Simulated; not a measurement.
Cf22+, 76 electrons, occupied as [Xe] 4f14 5d8.

Method: Dirac Kohn-Sham, PBE, spin-unpolarised, spherical densities, finite nucleus; open shells fill j = l - 1/2 first; Fermi nuclear charge, rms radius 5.84 fm (estimated from 0.836 A^(1/3) + 0.57 fm); computed with a radial shooting solver on a logarithmic mesh with Libxc functionals.

Energy parts (eV):
| part | energy |
|---|---|
| total | -895509.49 |
| kinetic | 1137777.21 |
| electron-nucleus | -2309698.91 |
| Hartree | 290525.90 |
| exchange-correlation | -14113.68 |

Orbitals (lengths in bohr, moments of r in powers of bohr; <r^-3> diverges for s and p1/2; r(max) is where P^2 peaks):
| orbital | occ. | eigenvalue (eV) | <r^2> | <r^4> | <r^-3> | r(max) |
|---|---|---|---|---|---|---|
| 1s1/2 | 2 | -135624.2 | 0.0002182 | 1.392e-07 | - | 0.007213 |
| 2s1/2 | 2 | -26375.46 | 0.003177 | 0.00001824 | - | 0.04398 |
| 2p1/2 | 2 | -25542.22 | 0.002152 | 0.00001018 | - | 0.03075 |
| 2p3/2 | 4 | -20276.43 | 0.003309 | 0.00002157 | 44570 | 0.04050 |
| 3s1/2 | 2 | -7172.194 | 0.02059 | 0.0006465 | - | 0.1246 |
| 3p1/2 | 2 | -6783.891 | 0.01835 | 0.0005400 | - | 0.1148 |
| 3p3/2 | 4 | -5549.669 | 0.02438 | 0.0009303 | 11380 | 0.1339 |
| 3d3/2 | 4 | -4935.380 | 0.01814 | 0.0005785 | 2038 | 0.1025 |
| 3d5/2 | 6 | -4694.554 | 0.01972 | 0.0006729 | 1508 | 0.1075 |
| 4s1/2 | 2 | -2261.717 | 0.09384 | 0.01259 | - | 0.2760 |
| 4p1/2 | 2 | -2081.630 | 0.09266 | 0.01256 | - | 0.2712 |
| 4p3/2 | 4 | -1747.515 | 0.1183 | 0.02028 | 3135 | 0.3074 |
| 4d3/2 | 4 | -1461.828 | 0.1154 | 0.02033 | 535.6 | 0.2940 |
| 4d5/2 | 6 | -1401.587 | 0.1232 | 0.02308 | 384.9 | 0.3041 |
| 4f5/2 | 6 | -1026.132 | 0.1116 | 0.02143 | 99.43 | 0.2542 |
| 4f7/2 | 8 | -1009.460 | 0.1151 | 0.02272 | 92.28 | 0.2585 |
| 5s1/2 | 2 | -882.4238 | 0.3693 | 0.1873 | - | 0.5584 |
| 5p1/2 | 2 | -806.9101 | 0.3890 | 0.2101 | - | 0.5688 |
| 5p3/2 | 4 | -714.0689 | 0.4801 | 0.3176 | 887.1 | 0.6355 |
| 5d3/2 | 4 | -598.9408 | 0.5408 | 0.4120 | 139.7 | 0.6641 |
| 5d5/2 | 4 | -583.3462 | 0.5694 | 0.4556 | 100.8 | 0.6829 |
| 6s1/2 | 0 | -456.0455 | 1.178 | 1.842 | - | 1.035 |
| 6p1/2 | 0 | -423.4737 | 1.270 | 2.150 | - | 1.074 |
| 6p3/2 | 0 | -389.4709 | 1.494 | 2.960 | 334.3 | 1.175 |

The highest occupied level is 5d5/2 at -583.35 eV. The electron density at the nucleus is 1.027e+07 e/bohr^3.

The calculation behind this took 0.15 s of wall time on one thread (processor not recorded).
